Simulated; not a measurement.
Consider the ligand exchange at a Zn–N bond: `C[N]([ZnH])C=O` + `BNC` → `B[N](C)[ZnH]` + `CNC=O`.

Calculated with an electronic-structure code (gas phase, PBE0-D4/def2-TZVP geometries, no zero-point term in ΔE). CCSD(T)/CBS adds triple-zeta CCSD(T) − MP2 to the extrapolated MP2 energy (def2 sets, frozen cores). DFT in def2-TZVPP. B3LYP here is the variant with VWN-RPA as its local correlation; programs differ in this. Scalar relativity is left out up to krypton. Each species was taken in one conformer, which may not be the lowest.

`C[N]([ZnH])C=O`:

```xyz
10

C     0.749    0.851    0.577
N    -0.136   -0.115   -0.056
Zn   -1.841   -0.496    0.547
C     0.372   -0.740   -1.145
O     1.474   -0.558   -1.615
H     1.675    0.376    0.911
H     0.256    1.300    1.441
H     1.025    1.647   -0.120
H    -3.239   -0.796    1.059
H    -0.334   -1.469   -1.598
```

`BNC`:

Cartesian coordinates in Å:
```
B 0.510 -1.302 -0.163
N -0.406 -0.267 -0.199
C -0.189 1.099 0.216
H 1.615 -1.085 0.248
H 0.172 -2.386 -0.545
H -1.336 -0.446 -0.544
H 0.836 1.203 0.571
H -0.338 1.799 -0.613
H -0.865 1.386 1.027
```

`B[N](C)[ZnH]`:

```xyz
10

B     1.228    0.623   -0.199
N    -0.023    0.046   -0.063
C    -0.330   -0.954    0.936
Zn   -1.142    0.780   -1.340
H     1.378    1.454   -1.071
H     2.152    0.325    0.512
H     0.555   -1.167    1.543
H    -1.128   -0.622    1.607
H    -0.659   -1.893    0.478
H    -2.030    1.408   -2.404
```

`CNC=O`:

```xyz
9

C    -0.361   -0.795   -0.695
N     0.412    0.313   -0.194
C     0.219    0.849    1.030
O    -0.603    0.480    1.836
H    -0.896   -0.524   -1.609
H     0.272   -1.662   -0.899
H    -1.086   -1.062    0.072
H     1.133    0.712   -0.770
H     0.911    1.689    1.228
```

(1) Is it downhill or uphill in electronic energy at CCSD(T)/CBS, and by how much? (Best estimate.)

(2) What do these levels give: PBE-D4, r2SCAN-D4, B2PLYP, PBE0, B3LYP, MP2/def2-QZVPP? (Estimate.)

Largest T1 diagnostic among the species: 0.017.

Answers

(1) Computed: Uphill: ΔE = +11.8 kJ/mol.

(2) The program gave: PBE-D4 8.9, r2SCAN-D4 9.2, B2PLYP 11.3, PBE0 8.4, B3LYP 11.2, MP2/def2-QZVPP 11.3 kJ/mol.

Wall times of runs on species here (9 to 10 atoms): PBE-D4/def2-TZVPP single point (4 runs), 0.9 to 2.9 s each; PBE0-D4/def2-TZVPP single point (4 runs), 0.85 to 3.8 s each; r2SCAN-D4/def2-TZVPP single point (4 runs), 1.5 to 6 s each; PBE0-D4/def2-TZVP relaxation (4 runs), 4.7 to 64 s each; CCSD(T)/def2-TZVPP single point (2 runs), 10 to 67 s each; PBE0-D4/def2-TZVP vibrational analysis (3 runs), 28 s to 2.9 min each. They ran on 2 to 4 threads of various AMD EPYC and Arm Neoverse processors. The hosts were shared, so the times are rough. The program was a development build.
